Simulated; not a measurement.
Species: Th51+. Configuration: [Kr] 4d3 (the NIST ground configuration).

Calculated with a radial shooting solver on a logarithmic mesh with Libxc functionals: scalar-relativistic Kohn-Sham, PBEsol, spin-polarised, spherical densities, finite nucleus; open shells are filled with parallel spins first (spin-orbit coupling, left out, can overturn this in heavy ions); Fermi nuclear charge, rms radius 5.7848 fm.

Energy parts (hartree):
| part | energy |
|---|---|
| total | -24529.9612 |
| kinetic | 28859.5851 |
| electron-nucleus | -57873.5433 |
| Hartree | 4823.3373 |
| exchange-correlation | -339.3404 |

Orbitals (lengths in bohr, moments of r in powers of bohr; r(90%) holds 90 % of the orbital's charge):
orbital  occ.  eigenvalue (hartree)      <r^2>  <1/r>       <r^4>  r(90%)
1s up       1             -4135.081  0.0002787  117.9   2.204e-07  0.0261
1s down     1             -4135.076  0.0002787  117.9   2.204e-07  0.0261
2s up       1             -846.0338   0.004170  27.79  0.00003039  0.0924
2s down     1             -845.8685   0.004170  27.79  0.00003039  0.0924
2p up       3             -724.4575   0.003683  23.50  0.00002702  0.0896
2p down     3             -724.3155   0.003683  23.50  0.00002701  0.0896
3s up       1             -281.6241    0.02615  10.39    0.001023   0.222
3s down     1             -281.5290    0.02613  10.39    0.001021   0.221
3p up       3             -247.4260    0.02756  9.180    0.001176   0.230
3p down     3             -247.3208    0.02754  9.183    0.001173   0.230
3d up       5             -217.5445    0.02268  8.537   0.0008796   0.215
3d down     5             -217.3982    0.02266  8.537   0.0008779   0.215
4s up       1             -130.2834     0.1043  4.976     0.01512   0.431
4s down     1             -129.8638     0.1044  4.975     0.01514   0.431
4p up       3             -117.7377     0.1145  4.513     0.01843   0.454
4p down     3             -117.3251     0.1147  4.510     0.01848   0.454
4d up       3             -105.8853     0.1139  4.208     0.01888   0.459
4d down     0             -105.4711     0.1141  4.206     0.01895   0.459
4f up       0             -95.21727    0.09463  3.948     0.01376   0.427
4f down     0             -94.86895    0.09450  3.953     0.01375   0.427
5s up       0             -74.52606     0.3035  2.866      0.1231   0.722
5s down     0             -74.32997     0.3044  2.860      0.1238   0.723
5p up       0             -68.81525     0.3339  2.651      0.1499   0.760
5p down     0             -68.63506     0.3350  2.645      0.1508   0.761
5d up       0             -63.25134     0.3489  2.499      0.1664   0.782
5d down     0             -63.07796     0.3501  2.495      0.1675   0.784

The highest occupied level is 4d up at -2881.3 eV. The spin density at the nucleus is -93.75 e/bohr^3 (1s -11.02, 2s -77.81, 3s -15.30, 4s 10.38).

The run behind this took 0.21 s of wall time on one thread (processor not recorded).
